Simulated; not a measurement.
Values are calculated unless marked as measured or tabulated.
Minus the highest occupied eigenvalue as an estimate of the ionisation energy, Pa60+ to Pa79+. The LB94 potential has the -1/r tail that LDA and GGA lack but no energy functional. Code: a radial shooting solver on a logarithmic mesh with Libxc functionals. Model: non-relativistic Kohn-Sham, LB94 model potential, spin-polarised, spherical densities, point nucleus; open shells are filled with parallel spins first (spin-orbit coupling, left out, can overturn this in heavy ions); relativity is left out, which matters for an element this heavy.

species,configuration,HOMO,-e(HOMO) (eV),<r> (bohr),"IE, NIST (eV)",kind
Pa60+,[Ar] 3d10 4s2 4p1,4p up,3789.8,0.317,4161,theory
Pa61+,[Ar] 3d10 4s2,4s,3975.7,0.321,4370,theory
Pa62+,[Ar] 3d10 4s1,4s up,4050.6,0.320,4454,semi-emp.
Pa63+,[Ar] 3d10,3d,7178.7,0.138,7181,theory
Pa64+,[Ar] 3d9,3d down,7343.0,0.137,7341,theory
Pa65+,[Ar] 3d8,3d down,7508.4,0.137,7510,theory
Pa66+,[Ar] 3d7,3d down,7674.6,0.136,7690,theory
Pa67+,[Ar] 3d6,3d down,7841.7,0.135,7870,theory
Pa68+,[Ar] 3d5,3d up,8045.9,0.134,8040,theory
Pa69+,[Ar] 3d4,3d up,8217.8,0.133,8410,theory
Pa70+,[Ar] 3d3,3d up,8390.8,0.133,8590,theory
Pa71+,[Ar] 3d2,3d up,8564.7,0.132,8780,theory
Pa72+,[Ar] 3d1,3d up,8739.2,0.131,8960,theory
Pa73+,[Ar],3p,9216.6,0.153,9460,theory
Pa74+,[Ne] 3s2 3p5,3p down,9367.1,0.152,9620,theory
Pa75+,[Ne] 3s2 3p4,3p down,9517.7,0.151,9790,theory
Pa76+,[Ne] 3s2 3p3,3p up,9693.6,0.151,9950,theory
Pa77+,[Ne] 3s2 3p2,3p up,9846.6,0.150,11100,theory
Pa78+,[Ne] 3s2 3p1,3p up,9999.7,0.150,11290,theory
Pa79+,[Ne] 3s2,3s,10312.9,0.159,11660,theory

Reference values: NIST Atomic Spectra Database (exp. = measured, semi-emp. = semi-empirical, theory = theoretical value adopted there). Relativity is left out here, which matters for elements this heavy. Open shells are spherical and high-spin; term and fine-structure splittings are not resolved. For the highly charged ions the gap to NIST does not measure LB94 alone. Relativity, which these runs lack, binds the s electron of Pa79+ more strongly by about 1100 eV (Dirac minus Schroedinger energy of a one-electron ion with the same level; inner penetration adds to it), while NIST minus -e(HOMO) is 1347.1 eV. Steps in the NIST column where removal passes from j = l + 1/2 to j = l - 1/2 have no counterpart in these runs.

Cost: 20 timed runs behind this needed 0.07 to 0.14 s of wall time each (median 0.1 s), on one thread (processor not recorded).
